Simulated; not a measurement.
`BC(F)(Cl)[SiH2]N` + `N[SiH](N)Cl` → `N[SiH2]N[SiH](N)Cl` + `BC(F)Cl`  (ligand exchange at the Si–C bond)

Computed with an electronic-structure code on PBE0-D4/def2-TZVP structures; ΔE is electronic, products minus reactants. CCSD(T)/CBS adds triple-zeta CCSD(T) − MP2 to the extrapolated MP2 energy (def2 sets, frozen cores). One conformer a species, not always the lowest. Close contacts that the SMILES don't draw, and that count in the energies: Cl···B 2.10 Å in `BC(F)(Cl)[SiH2]N`; Cl···B 2.15 Å in `BC(F)Cl`.

| species | MP2/def2-TZVPP energy (Eh) |
| --- | --- |
| `BC(F)(Cl)[SiH2]N` | -969.52536 |
| `N[SiH](N)Cl` | -861.19040 |
| `N[SiH2]N[SiH](N)Cl` | -1206.75325 |
| `BC(F)Cl` | -623.99313 |

Work out ΔE.

ΔE = (-1206.75325) + (-623.99313) − (-969.52536) − (-861.19040) = -0.03062 Eh = -80.4 kJ/mol. CCSD(T)/CBS gives -76.4 kJ/mol.

Largest T1 diagnostic among the species: 0.013.

In def2-TZVPP, CCSD(T) changes the Hartree–Fock value by +8.8 kJ/mol (the triples alone add +1.8 kJ/mol) and MP2 changes it by +7.0 kJ/mol. From PBE to PBE0 (25 % exact exchange), in def2-TZVPP and without D4, ΔE moves by −5.9 kJ/mol.

Wall times of runs on species here: PBE0-D4/def2-TZVP vibrational analysis (2 runs), 77 s to 2.4 min each. They ran on 2 threads of Arm Neoverse V1 (where recorded). Some shared hosts; development build.
